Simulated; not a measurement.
Reactions of C$_{2}$H$_{9}$BSSi (`BCSC[SiH3]`).

Calculated with an electronic-structure code (gas phase, PBE0-D4/def2-TZVP geometries, no zero-point term in ΔE). CCSD(T)/CBS is the MP2 limit (def2-TZVPP, def2-QZVPP) plus CCSD(T) − MP2 in def2-TZVPP, frozen cores. This one scheme is used for every species, atoms too. Open shells (•) are unrestricted, without spin–orbit coupling. Spin–orbit coupling would lower the free atoms: a little for B, C, S, Si. Elements past krypton have def2 core potentials. For Sn outer-core shells are correlated without core-valence functions, so the limit isn't a true one: a few kJ/mol of doubt a bond, and 10 to 20 or more in all where bonds break to atoms. One conformer a species, not always the lowest.

Order these by ΔE at CCSD(T)/CBS, lowest first. (Best estimate.)
A. `BCSC[SiH3]` → `CB(S)C[SiH3]`
B. `BCSC[SiH3]` → B• + 2 C• + 9 H• + S• + Si•
C. `BCSC[SiH3]` + `OBF` → `FBOC[SiH3]` + `BCS`
D. `BCSC[SiH3]` + H–F → `FCSC[SiH3]` + BH₃
E. `BCSC[SiH3]` + H–F → `BCSCF` + SiH₄
F. `BCSC[SiH3]` → `CB[SiH2]SC`
G. `BCSC[SiH3]` + `[CH3][SnH2][F]` → `[BH2][SnH2][CH3]` + `FCSC[SiH3]`
H. `BCSC[SiH3]` + `C[SiH2]N` → `BCN[SiH2]C` + `[SiH3]CS`

A (-52.6 kcal/mol), F (-22.5 kcal/mol), H (+9.1 kcal/mol), C (+16.3 kcal/mol), E (+18.8 kcal/mol), D (+22.8 kcal/mol), G (+39.3 kcal/mol), B (+1146.5 kcal/mol).

Largest T1 diagnostic: 0.014, for B•.

Wall-clock times of runs on species here (2 to 15 atoms): PBE0-D4/def2-TZVPP single point (16 runs), 0.15 to 5.5 s each; CCSD(T)/def2-TZVPP single point (16 runs), 0.25 s to 18 min each. They ran on 2 to 4 threads of various AMD EPYC and Arm Neoverse processors (where recorded). Some hosts were shared, so the times are rough. The program was a development build.
